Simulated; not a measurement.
**Ligand exchange: C3H5ClSn + C4H9F → C3H5FSn + C4H9Cl**

Species: C3H5ClSn `C#[C][SnH]([CH3])[Cl]`, singlet; C4H9F (2-fluorobutane) `CCC(C)F`, singlet; C3H5FSn `C#[C][SnH]([CH3])[F]`, singlet; C4H9Cl `CCC(C)Cl`, singlet. The partners trade Cl for F: Sn–Cl and C–F bonds give way to Sn–F and C–Cl.

Shapes, held fixed at every level: PBE0-D4/def2-TZVP. Flexible molecules stand in one conformer, not always the lowest. Programs: an electronic-structure code. The zero-point and thermal change to 298 K, harmonic and unscaled (PBE0-D4/def2-TZVP), is -1.7 kJ/mol.

```tsv
level	kind	ΔH(298 K) (kJ/mol)	less CCSD(T)/def2-TZVPP
SPW92/def2-TZVPP	LDA	+21.9	+2.0
B3LYP-D4/def2-TZVPP	global hybrid	+21.5	+1.6
BHLYP-D4/def2-TZVPP	global hybrid	+29.0	+9.1
wB97M-V/def2-TZVPP	range-separated hybrid	+22.3	+2.4
MP2/def2-SVP	perturbation theory	+20.2	+0.3
MP2/def2-TZVPP	perturbation theory	+14.2	-5.7
CCSD/def2-TZVPP	coupled cluster or CI	+23.3	+3.4
CCSD(T)/def2-TZVPP	coupled cluster or CI	+19.9	0.0
```

The highest level, CCSD(T)/def2-TZVPP, gives ΔH(298 K) = +19.9 kJ/mol; the levels span +14.2 to +29.0. The column of differences is taken from that level and isn't an error. No measured value is set beside it here. For atoms past krypton def2 sets carry core potentials with scalar relativity. Outer-core shells of Sn are correlated, in sets that cover them unevenly.

Run times: 28 timed runs behind this (inputs of 10 to 14 atoms) took 1.1 s to 5.3 min of wall time each (median 6.8 s), on 4 threads of Arm Neoverse V2 (where recorded). Of these: BHLYP-D4/def2-TZVPP single point (4 runs), 2.5 to 3.3 s each; CCSD(T)/def2-TZVPP single point (4 runs), 2.2 to 5.3 min each. Each time covers all that its run computed. Some hosts were shared, and the program was a development build.
